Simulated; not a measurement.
Input (RPA@PBE/cc-pVTZ):

Input:
```yaml
crystal:
  periodic: [false, false, false]
  atoms:
    - {symbol: C, position_ang: [2.24262763, -0.00566667, 0.73043253]}
    - {symbol: C, position_ang: [1.09815362, -0.01679989, 0.05629366]}
    - {symbol: C, position_ang: [0.40367906, -1.29785959, -0.34622760]}
    - {symbol: C, position_ang: [-1.05031003, -1.27317105, -0.00696194]}
    - {symbol: C, position_ang: [-1.82999724, -0.02875553, -0.24675906]}
    - {symbol: C, position_ang: [-1.07008264, 1.22262835, 0.21737168]}
    - {symbol: C, position_ang: [0.36222219, 1.23479356, -0.33441142]}
    - {symbol: H, position_ang: [2.72315958, 0.92347931, 1.01274829]}
    - {symbol: H, position_ang: [2.73995314, -0.92335144, 1.02060320]}
    - {symbol: H, position_ang: [0.90007446, -2.16115611, 0.09976550]}
    - {symbol: H, position_ang: [0.51957306, -1.41040172, -1.44130895]}
    - {symbol: H, position_ang: [-1.56370876, -2.20647070, 0.18403412]}
    - {symbol: H, position_ang: [-2.03422368, 0.08031547, -1.32706362]}
    - {symbol: H, position_ang: [-2.80761766, -0.08498999, 0.23696869]}
    - {symbol: H, position_ang: [-1.02898070, 1.23544722, 1.30984975]}
    - {symbol: H, position_ang: [-1.60173557, 2.12306750, -0.09890164]}
    - {symbol: H, position_ang: [0.31361398, 1.29644264, -1.42940643]}
    - {symbol: H, position_ang: [0.90213684, 2.11660286, 0.01428380]}
basis:
  gaussian:
    orbitals: cc-pVTZ
hamiltonian:
  xc: pbe
magnetization: {spin_polarized: true, initial_magnetization: 1}
correlation: {method: rpa, electrons: outside_noble_gas}
```

End of the output:

```
integrals: 1.57 GiB planned
2066 factors; integrals over basis functions are off by at most 1.0e-3 eV
0.51 GiB of the device are held for the grids
2.45 GiB of device memory are held for the factors and their scratch space
mean field: 3.21 GiB planned
mean field evaluation 1: about -7409.0574 eV, gradient 6.3e1 eV
mean field evaluation 2: about -7409.0382 eV, gradient 6.3e1 eV
mean field evaluation 4: about -7426.7109 eV, gradient 2.1e1 eV
mean field evaluation 8: about -7428.7996 eV, gradient 7.5e-1 eV
mean field evaluation 16: about -7428.8006 eV, gradient 1.2e-3 eV
mean field -7428.80061648 eV, -273.0033872337 hartree, gradient 9.9e-6 eV, S^2 0.753691; 0 other end points of the search recorded, 0 dependent functions left out
7 core orbitals not correlated
reference -7386.54146102 eV, -271.4503919149 hartree; 20, 19 occupied and 337, 338 virtual orbitals, 2066 factors
Total energy: -7438.62221370 eV, -273.3643242744 hartree
```
